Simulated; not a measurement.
A set of 12 reactions (ligand exchange), with CCSD(T)/CBS values in kJ/mol:

```
                                                                                         reaction      ΔE
               `O=C(O)O[SiH2][SiH3]` + `C[NH][AlH][OH]` → `C[NH][AlH][O][SiH3]` + `O=C(O)O[SiH3]`  -113.5
                                            `[F][Ga]([F])[SH]` + CH₃SH → `C[S][Ga]([F])[F]` + H₂S     0.4
                            `O[SiH2][GeH2][F]` + `OC(F)(F)F` → `[F][GeH2][O]C(F)(F)F` + `O[SiH3]`   -33.4
                                  `OC(=[Se])O[SiH3]` + `CCB(O)O` → `CCB(O)O[SiH3]` + `OC(O)=[Se]`    -2.6
                            `C=[C]([AlH2])[SiH2]S` + `O[SiH3]` → `[AlH2][O][SiH3]` + `C=C[SiH2]S`  -133.2
`[SiH3][SiH]1CS1` + `[OH][Mg][N]([SiH3])[SiH3]` → `[SiH3][O][Mg][N]([SiH3])[SiH3]` + `C1[SiH2]S1`  -115.6
                             `[OH][Ge]([F])([F])[F]` + `N=C=O` → `O=C=[N][Ge]([F])([F])[F]` + H₂O    -5.3
                                       `O[B](F)[GeH3]` + `[OH][GeH3]` → `[GeH3][O][GeH3]` + `OBF`   -45.1
                          `[SiH3]O[CH2][AlH][Cl]` + `O[SiH]` → `[SiH]O[SiH3]` + `O[CH2][AlH][Cl]`     3.4
                                                        `CBCBO` + `C=C(N)S` → `C=C(N)SBO` + `CBC`   -76.6
                      `O[SiH](O)/C=C\[SiH2]Cl` + `O[SiH2]F` → `O[SiH](O)O[SiH2]F` + `C=C[SiH2]Cl`  -131.4
                                          `O[SiH2][SiH2][SeH]` + H–F → `F[SiH2][SeH]` + `O[SiH3]`  -131.5
```

Program: an electronic-structure code. Geometries: PBE0-D4/def2-TZVP. ΔE: electronic, gas phase. CCSD(T)/CBS adds triple-zeta CCSD(T) − MP2 to the extrapolated MP2 energy (def2 sets, frozen cores). This one scheme is used for every species. DFT in def2-TZVPP. B3LYP here is the variant with VWN-RPA as its local correlation; programs differ in this. For Ga, Ge, Mg, Se outer-core shells are correlated without core-valence functions, which leaves a few kJ/mol of doubt a bond. Scalar relativity is left out up to krypton. Each species was taken in one conformer, which may not be the lowest. Close contacts that the SMILES don't draw, and that count in the energies: S···Al 2.57 Å in `C=[C]([AlH2])[SiH2]S`.

Task: Give the mean, mean absolute and largest difference (level minus CCSD(T)/CBS, kJ/mol) for: PBE0-D4, B3LYP-D4, ωB97M-V, B2PLYP, PBE, r2SCAN, PBE0, HF/def2-TZVPP, MP2/def2-TZVPP, CCSD(T)/def2-TZVPP, HF/def2-QZVPP, MP2/def2-QZVPP, SCS-MP2/def2-QZVPP, HF/CBS(def2). (Estimate.)

Result: the program gave:
```
             level   mean  mean absolute  largest
           PBE0-D4    9.3            9.8     21.1
          B3LYP-D4   -0.2            2.7      6.1
           ωB97M-V    0.7            2.7     -7.7
            B2PLYP   -3.8            5.4    -13.7
               PBE   12.7           12.8     27.2
            r2SCAN    3.6            4.8      9.7
              PBE0    8.0            8.4     18.4
     HF/def2-TZVPP  -19.8           22.6    -40.5
    MP2/def2-TZVPP   -2.9            3.9    -10.8
CCSD(T)/def2-TZVPP   -0.8            1.8     -6.2
     HF/def2-QZVPP  -21.3           24.4    -42.8
    MP2/def2-QZVPP   -3.0            3.4     -8.9
SCS-MP2/def2-QZVPP   -6.7            7.2    -14.7
      HF/CBS(def2)  -21.5           24.6    -43.1
```

The largest T1 diagnostic in the set is 0.018, for `N=C=O` (customary mark 0.02).

CCSD(T)/CBS is a level of theory with its own doubt, and the functionals carry their triple-zeta basis error, so these figures describe this set and don't rank the functionals.

Wall times of runs on species here (2 to 15 atoms): PBE0-D4/def2-TZVPP single point (46 runs), 0.15 to 22 s each on 2 to 4 threads, plus one NVIDIA H100 GPU for 4 of the runs; B97M-V/def2-TZVPP single point (35 runs), 0.45 to 15 s each on 2 to 4 threads, plus one NVIDIA H100 GPU for one of the runs; wB97M-V/def2-TZVPP single point (46 runs), 0.55 to 44 s each on 2 to 4 threads, plus one NVIDIA H100 GPU for 4 of the runs; MP2/def2-QZVPP single point (38 runs), 3.3 to 38 s each on 2 to 4 threads, plus one NVIDIA H100 GPU for 5 of the runs; PBE0-D4/def2-TZVP relaxation (46 runs), 0.6 s to 1.9 min each on 2 to 4 threads, plus one NVIDIA H100 GPU for 5 of the runs; PBE0-D4/def2-TZVP vibrational analysis (35 runs), 0.8 s to 4.5 min each on 2 to 4 threads, plus one NVIDIA H100 GPU for one of the runs. They ran on various AMD EPYC, Arm Neoverse and Intel Xeon processors (where recorded). Some hosts and some GPUs were shared with other jobs. The program was a development build.
